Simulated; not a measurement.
A nudged elastic band was laid between two geometries of CH₇ClSi₂ (11 atoms, charge 0, multiplicity 1).

These are results of an electronic-structure code, RKS B3LYP/def2-SVP, not measurements.

| Property | Result |
| --- | --- |
| movable images | 5 |
| climbing image | yes |
| spring | 5.0 eV/Å² |
| optimiser | quadratic models (default) |
| start path | through a guess of the saddle point |
| force threshold | 0.03 eV/Å |
| iteration limit | 60 |
| end points | relaxed |

Image 0:

```xyz
11
Properties=species:S:1:pos:R:3
Si 0.542 0.102 -0.011
C 0.689 -0.090 1.855
H -0.296 -0.259 2.318
H 1.341 -0.942 2.105
H 1.128 0.822 2.293
H 1.895 0.309 -0.605
Si -0.926 1.826 -0.659
H -2.290 1.563 -0.109
H -0.447 3.143 -0.134
H -1.011 1.906 -2.147
Cl -0.223 -1.679 -0.825
```

Image 6:

```xyz
11
Properties=species:S:1:pos:R:3
Si -0.116 -0.485 -1.279
C 1.454 0.083 1.839
H 0.470 -0.408 1.883
H 2.180 -0.504 2.419
H 1.377 1.097 2.256
H 1.807 0.144 0.796
Si -1.090 1.723 -0.921
H -2.331 1.808 -1.756
H -1.472 1.940 0.507
H -0.178 2.833 -1.344
Cl -1.698 -1.529 -0.318
```

(1) Which bonds break or form, and what moves?

(2) What energy profile does the band end with?

(3) What is the geometry of the highest image?

Results:

(1) Bonds broken: Si1–C2, Si1–H6. Bonds formed: C2–H6. CH7ClSi2 becomes CH4 + ClH3Si2.

(2) It converged. The highest image is number 4 of 0 to 6, 3.09 eV above the first end and 1.34 eV above the last; the last end lies 1.74 eV above the first. Neighbouring images differ by up to 2.2 eV, so the band resolves the path poorly. A vibrational analysis at the climbing image gives 2 clearly imaginary modes (1228i, 131i cm⁻¹): a point of higher order, so a lower path passes nearby. The orbitals stay closed-shell, which can raise the energy where a bond breaks towards radicals; this wasn't checked here.

| image | path coordinate (Å) | energy (eV) | Si1–C2 (Å) | Si1–H6 (Å) | C2–H6 (Å) |
| --- | --- | --- | --- | --- | --- |
| 0 | 0.00 | 0.00 | 1.88 | 1.49 | 2.77 |
| 1 | 0.78 | 0.02 | 1.88 | 1.49 | 2.77 |
| 2 | 1.57 | 0.07 | 1.88 | 1.49 | 2.73 |
| 3 | 2.35 | 0.91 | 1.90 | 1.45 | 2.24 |
| 4 | 3.14 | 3.09 | 2.29 | 1.52 | 1.56 |
| 5 | 4.67 | 1.78 | 3.33 | 2.55 | 1.11 |
| 6 | 6.19 | 1.74 | 3.54 | 2.90 | 1.10 |

(3) 
```xyz
11
Properties=species:S:1:pos:R:3
Si 0.480 -0.169 -0.646
C 0.861 0.118 1.599
H -0.169 -0.083 1.920
H 1.536 -0.597 2.091
H 1.167 1.153 1.799
H 1.655 -0.270 0.310
Si -0.854 1.785 -0.634
H -2.280 1.357 -0.729
H -0.664 2.610 0.597
H -0.525 2.632 -1.819
Cl -0.804 -1.835 -0.408
```

Time of the run: 5.3 min on 2 threads of Arm Neoverse N1 (shared host), peak memory 0.22 GiB.
